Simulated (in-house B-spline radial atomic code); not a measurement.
Settings and results of a run for the uranium ion U⁶⁺ (with a hole in an inner shell). Level of theory: Dirac-Hartree-Fock, average of the jj configuration, Fermi nucleus of rms radius 5.8571 fm; calculated with a B-spline radial code for spherical atoms.

In the input, a minus or plus after the letter marks the j = l - 1/2 or j = l + 1/2 subshell.

Command:
```bash
python run_scf.py task.json out
```
Settings (nuclear radius in fm, mass in u):
```
Z                92
configuration    1s2 2s2 2p6 3s2 3p6 3d10 4s2 4p6 4d10 4f14 5s2 5p-1 5p+4 5d10 5f1 6s2 6p6
hamiltonian      dirac
method           hf
spin_polarised   False
nucleus          fermi
rms_radius       5.8571
atomic_mass      238.05079
speed_of_light   137.035999084
```

Output (hartree, bohr):
```
 radial grid: 68 intervals, B-splines of order 8, outer radius 28.6567 bohr

 iter        energy (Eh)    residual
    1      -28023.348331    1.75e+00
    2      -28034.670794    3.76e-01
    3      -28036.073171    1.08e-01
    4      -28036.203586    3.76e-02
    5      -28036.221747    9.92e-03
    6      -28036.223173    2.43e-03
    7      -28036.223261    2.13e-04
    8      -28036.223262    3.00e-05
    9      -28036.223262    7.61e-07

 total energy                    -28036.22326
 kinetic                           34260.6224
 electron-nucleus                 -72034.7499
 electron-electron                  9737.9042

 first-order corrections (not in the total)
   Gaunt                            41.9935
   retardation                      -4.4285
   frequency dependence             -1.0058
   self-energy                      33.8777
   Uehling                          -8.4392
   Wichmann-Kroll                    0.4496
   recoil                            0.0368

 orbital      occ     eigenvalue          <r>       <r^2>       <1/r>     <1/r^2>     <1/r^3>       r_max    small
 1s1/2      2.000     -4282.3496    0.0136583 0.000262029     122.409       40892           -    0.008132  1.27e-01
 2s1/2      2.000      -809.3456    0.0565281  0.00385763     30.9596     6492.56           -     0.04855  3.00e-02
 2p1/2      2.000      -779.5722    0.0458339  0.00266441     30.8794     2076.39           -      0.0347  3.01e-02
 2p3/2      4.000      -638.7836      0.05602  0.00382616     22.7764     712.561     35255.1     0.04359  2.55e-02
 3s1/2      2.000      -209.7968     0.147038   0.0249077     11.2788     1533.91           -      0.1369  1.03e-02
 3p1/2      2.000      -196.2742     0.138292   0.0224274     11.1736     508.089           -      0.1269  1.03e-02
 3p3/2      4.000      -163.5163      0.15653   0.0285086     9.04258     177.669     8775.23      0.1444  8.92e-03
 3d3/2      4.000      -142.2067     0.135199   0.0214587     8.92508     100.402     1553.21      0.1113  8.78e-03
 3d5/2      6.000      -135.6128     0.140598   0.0230799     8.49338     88.8526     1197.74       0.116  8.43e-03
 4s1/2      2.000       -57.4738     0.319688    0.115442     4.82234      414.92           -      0.3049  3.72e-03
 4p1/2      2.000       -51.3124     0.318617    0.115603     4.70506     135.938           -      0.3013  3.61e-03
 4p3/2      4.000       -42.6893      0.35313    0.141663     4.00409     48.8926      2327.1      0.3345  3.14e-03
 4d3/2      4.000       -32.8663     0.350054     0.14115     3.81844      26.509     387.509      0.3227  2.92e-03
 4d5/2      6.000       -31.2759     0.360847    0.149768     3.66692     23.4949     291.214      0.3325  2.80e-03
 4f5/2      6.000       -18.3387     0.350524    0.143623     3.38889     13.9198     71.2015      0.2838  2.44e-03
 4f7/2      8.000       -17.9342     0.355958    0.147979     3.33143     13.4053     66.6765      0.2882  2.38e-03
 5s1/2      2.000       -15.4979     0.667265    0.496874     2.12806     104.203           -      0.6342  1.18e-03
 5p1/2      1.000       -13.1532     0.697468    0.546605     2.01376     32.7022           -      0.6535  1.08e-03
 5p3/2      4.000       -11.0061     0.765009    0.655376     1.76931     12.0766     541.414      0.7192  9.32e-04
 5d3/2      4.000        -7.1189      0.85283    0.822858     1.55158     5.75681     74.9432      0.7764  7.44e-04
 5d5/2      6.000        -6.8825     0.874351    0.864428     1.50542      5.1763     56.5048      0.7971  7.15e-04
 5f5/2      0.429        -3.0098      1.16734     1.58122     1.10012      2.0617     8.12874      0.9785  4.07e-04
 5f7/2      0.571        -2.9880      1.17839     1.61098     1.08911     2.00962     7.69334      0.9885  4.01e-04
 6s1/2      2.000        -4.6562      1.40287     2.18528    0.950555      23.957           -       1.318  3.25e-04
 6p1/2      2.000        -3.7532      1.51015     2.54425    0.886168     7.55769           -       1.415  2.96e-04
 6p3/2      4.000        -3.3056      1.66549     3.08159    0.778227     2.69215     112.597       1.556  2.38e-04
```

Cost of the run: 1.3 s on 1 thread of Arm Neoverse V2, with other jobs on the host.

For the Dirac Hamiltonian the kinetic term is c α·p + (β - 1)c².
